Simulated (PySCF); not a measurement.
Geometries of 2 isomers of C2H6O2Se, from PBE0-D3(BJ)/def2-SVP geometry optimisation, gas phase in PySCF. One conformer each, no zero-point energy, no frequencies.

Task: Which is lower in electronic energy at this level?
A.
```xyz
11
angstrom
C      1.436    0.579   -0.064
Se     0.055   -0.701   -0.446
C     -1.481    0.035    0.441
O      0.439   -2.070    0.304
O     -0.225   -0.657   -2.028
H      1.124    1.561   -0.442
H      2.324    0.226   -0.603
H      1.620    0.588    1.017
H     -2.302   -0.667    0.246
H     -1.705    1.017    0.006
H     -1.275    0.093    1.517
```
B.
```xyz
11
angstrom
Se     0.051    0.420   -1.557
O      1.100    0.929   -0.197
C      2.048   -0.021    0.243
H      1.559   -0.914    0.666
H      2.641    0.468    1.032
H      2.723   -0.339   -0.570
O     -1.060   -0.697   -0.706
C     -2.040   -0.090    0.111
H     -1.582    0.473    0.941
H     -2.650   -0.905    0.529
H     -2.692    0.591   -0.462
```

Result: B. That is Se(OMe)2, `CO[Se]OC`, 33.1 kcal/mol below the other.

```tsv
SMILES	atoms numbered as above	E (Eh)	relative (kcal/mol)	relative (kJ/mol)	dipole (D)
CO[Se]OC	–	-2630.75861	0.0	0.0	0.47
C[Se](C)(=O)=O	[CH3:1][Se:2]([CH3:3])(=[O:4])=[O:5]	-2630.70594	33.1	138.3	5.10
```

Timing: of two timed runs behind this (PBE0-D3(BJ)/def2-SVP geometry optimisation; inputs of 11 atoms), the shorter took 33 s of wall time and the longer 47 s, on one thread of Arm Neoverse V1 (where recorded). Some hosts were shared with other jobs, which can slow a run.
